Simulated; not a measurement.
All-electron atom: Hs III in [Rn] 5f14 6d5.5 7s0.5 (fractional occupations, a model configuration).

Method: scalar-relativistic Kohn-Sham, BP86, spin-unpolarised, spherical densities, point nucleus; computed with a radial shooting solver on a logarithmic mesh with Libxc functionals.

Energy parts (hartree):
part                        energy
total                  -42627.5551
kinetic                 55477.8434
electron-nucleus      -112735.0147
Hartree                 15270.4291
exchange-correlation     -640.8129

Orbitals (lengths in bohr, moments of r in powers of bohr; <r^-3> diverges for s and p1/2; r(90%) holds 90 % of the orbital's charge):
orbital  occ.  eigenvalue (hartree)  r(90%)  <r^-3>
1s          2             -6438.346  0.0198       -
2s          2             -1288.120  0.0693       -
2p          6             -986.4900  0.0717   97720
3s          2             -341.8170   0.169       -
3p          6             -261.0406   0.185   25320
3d         10             -209.3481   0.175    2337
4s          2             -95.88597   0.349       -
4p          6             -69.77333   0.392    7224
4d         10             -50.08235   0.413   625.4
4f         14             -31.24198   0.408   146.3
5s          2             -24.28926   0.683       -
5p          6             -15.72551   0.793    1997
5d         10              -8.69852   0.919   149.9
5f         14              -2.25735    1.22   23.38
6s          2              -4.56244    1.44       -
6p          6              -2.40955    1.85   356.0
6d        5.5              -0.82764    2.86   14.06
7s        0.5              -0.87116    3.56       -
7p          0              -0.50561    4.86   43.07

The highest occupied level is 6d at -22.521 eV. The density falls to 0.001 e/bohr^3 at r = 3.93 bohr. Summed over all electrons, <r^2> = 60.70 bohr^2, which gives a Langevin (diamagnetic) susceptibility term of -48.1 x 10^-6 cm^3/mol.

Timing: the calculation behind this needed 0.25 s on one thread (processor not recorded).
